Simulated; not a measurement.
Problem. These are the eigenvalues of the occupied orbitals of an atom or ion with whole-number occupations (eV). All-electron calculation, scalar-relativistic Kohn-Sham, LDA (Slater exchange, Perdew-Wang correlation), spin-polarised, spherical densities, finite nucleus; Fermi nuclear charge, rms radius of each element as measured or else 0.836 A^(1/3) + 0.57 fm. Program: a radial shooting solver on a logarithmic mesh with Libxc functionals.

| orbital | eigenvalue |
|---|---|
| 1s | -106916.6 |
| 2s | -19747.54 |
| 2p | -16602.06 |
| 3s | -4929.811 |
| 3p | -4048.469 |
| 3d | -3240.574 |
| 4s | -1229.378 |
| 4p | -940.8815 |
| 4d | -636.2780 |
| 4f | -308.3270 |
| 5s | -269.7548 |
| 5p | -182.3357 |
| 5d | -87.3966 |
| 6s | -47.8824 |
| 6p | -27.2062 |
| 7s | -9.4669 |

Which element is it, and in what charge state? The configuration may be excited. Open shells, if any, are filled with parallel spins first.

Solution. Z = 89, actinium, charge +1: Ac+ in [Rn] 7s2. The list shows which subshells hold electrons but not how many an open one holds; the 1s level, -3929.1 hartree, gives Z - s = 88.6 by -(Z - s)^2/2, which with screening and relativity narrows Z to a few neighbours, and the depths of the outer levels then fix element, charge and occupations together.

Time and hardware: the calculation behind this took 0.34 s of wall time on one thread (processor not recorded).
